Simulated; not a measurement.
Candidate structures and what became of them. CH4Cl2Si, drawn as C[SiH](Cl)Cl. Multiplicity 1 throughout.

Atoms are numbered as in this geometry, which each start damages in one way:

```xyz
8

C     -1.0156    -0.1831    -0.0405
Si     0.8132     0.1296     0.1641
Cl     1.8900    -1.2796    -0.9486
Cl     1.2716     2.0555    -0.5171
H     -1.2880    -0.0949    -1.1123
H     -1.2584    -1.2035     0.3204
H     -1.5861     0.5635     0.5491
H      1.1733     0.0125     1.5848
```
Charge 0, spin multiplicity 1.

Calculation: PBE/def2-TZVP, restricted as run.

```json
[
 {"": "A", "start": "every atom displaced at random, sigma 0.10 A", "first stationary point": "minimum", "final structure": "same bonds", "point group": "Cs", "ΔE (kcal/mol)": "0.0"},
 {"": "B", "start": "bond C1-H6 stretched by 0.5 A", "first stationary point": "minimum", "final structure": "same bonds", "point group": "Cs", "ΔE (kcal/mol)": "0.0"},
 {"": "C", "start": "every atom displaced at random, sigma 0.45 A", "first stationary point": "minimum", "final structure": "same bonds", "point group": "Cs", "ΔE (kcal/mol)": "0.0"},
 {"": "D", "start": "H8 moved onto C1", "first stationary point": "very flat minimum", "final structure": "complex of CH4 + Cl2Si (closest contact Si···H 3.3 Å), C.Cl[Si]Cl", "point group": "C1", "ΔE (kcal/mol)": "30.4"},
 {"": "E", "start": "every atom displaced at random, sigma 0.45 A", "first stationary point": "minimum", "final structure": "same bonds", "point group": "Cs", "ΔE (kcal/mol)": "0.0"}
]
```

ΔE is the electronic energy of the final structure above the lowest one found. Bonds are judged by distance (1.2 times the sum of covalent radii, 1.32 for bridging hydrogen, 1.5 where pieces are held stiffly; atoms across a flat four-ring of two O, N, S or halogen bridges, and doubly bridged s-block atoms, are not joined). A few starts can't show that the lowest structure is among them.
D: Distances between the pieces and their soft modes are only loosely converged.
